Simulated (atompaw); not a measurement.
## Mg: PAW (atompaw) pseudisation with PBEsol, scalar-relativistic reference atom.

The input file (atompaw 4.2.0.5):

```
Mg 12
GGA-PBESOL scalarrelativistic loggrid 1500 logderivrange -5 5 251
3 3 0 0 0 0
3 1 0
0 0 0
c
c
v
v
v
1
2.55 2.45 2.30 1.70
y
-0.05
n
n
bloechl sinc
2 0 troulliermartins
PWSCFOUT
UPFDX 0.0125d0 UPFXMIN -7.d0 UPFZMESH 12.d0
END
```

Command:

```bash
atompaw < Mg.input > Mg.log
```

Resulting log (summary file):

```
[... start of the log left out ...]
   3  1      0.0000000E+00 -9.5941070E-02

 Total energy
   Total                    :     -399.68075703500733
   Valence                  :      -94.41223750640310

 PAW parameters:
       lmax =            1
         rc =    2.5653837523086618
        irc =         1060
   rc_shape =    2.4670195577665224
    rc_vloc =    2.2993686233087440
    rc_core =    1.7082576261282127
   Vloc: Norm-conserving Troullier-Martins with l= 2;e=   0.0000E+00
   Projector type: Bloechl + Gram-Schmidt ortho.
   Sinc^2 compensation charge shape zeroed at   2.4670E+00

 Number of basis functions     4
 No.   n  nodes  l      Energy         Cp coeff         Occ
  1    3    2    0   -0.3439298E+00 -0.6084087E+01  0.2000000E+01
  2  999    3    0   -0.5000000E-01  0.3678108E+01  0.0000000E+00
  3    2    0    1   -0.3421440E+01  0.7614243E+01  0.6000000E+01
  4    3    1    1   -0.9594107E-01  0.9837875E+01  0.0000000E+00

 Eigenvalues of overlap operator (in the basis of projectors):
    1       -1.41949507E-02
    2        1.91352070E+00
    3        1.59417634E+01
    4        2.98084298E+01

The overlap operator has at least one negative eigenvalue!
It might be not positive definite...
Program is stopping.
This probably means that your projectors are too similar
or that your PAW basis is incomplete.
Advice: try to change your input parameters (f.i. : reference energies).
```

The run stopped because the overlap operator built from these waves and projectors is not positive definite.

The run took about 1.7 s on one core of a shared server CPU.
